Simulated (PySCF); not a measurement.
Delta-SCF ions had no search for a lower state. Excitations are Tamm–Dancoff values on a coarser integration grid. The basis has no diffuse functions, so Rydberg states are missing or too high.

Cartesian coordinates (Å):
SMILES: O=C[C@H]1[C@H]2CC[C@@H]1CC2
```xyz
21

O     -2.6812     1.1454     0.5757
C     -1.8475     1.3966    -0.2534
C     -0.3871     1.0629    -0.1550
C      0.0922     0.3224     1.1024
C     -0.5972    -1.0481     0.9625
C     -0.6216    -1.2812    -0.5735
C      0.0971    -0.0404    -1.1293
C      1.5863    -0.1252    -0.7530
C      1.5851     0.1443     0.7797
H     -2.1349     1.9282    -1.1988
H      0.1653     2.0028    -0.3359
H     -0.1111     0.8259     2.0564
H     -1.6128    -1.0124     1.3745
H     -0.0408    -1.8293     1.5005
H     -1.6543    -1.3382    -0.9491
H     -0.1164    -2.2088    -0.8789
H     -0.0841     0.1465    -2.1973
H      2.0106    -1.1053    -1.0155
H      2.1702     0.6352    -1.2920
H      2.1512     1.0560     1.0215
H      2.0309    -0.6774     1.3585
```
Charge 0, multiplicity 1.

### Question
Predict the S1 excitation (TDA), total energy and vertical ionisation energy (Delta-SCF) from CAM-B3LYP-D3(BJ)/def2-TZVP // CAM-B3LYP-D3(BJ)/def2-SVP (PySCF).

### Answer

| Quantity | Value |
|---|---|
| S1 excitation (TDA) | 4.29 eV |
| total energy | -387.2367 Ha |
| vertical ionisation energy (Delta-SCF) | 9.59 eV |
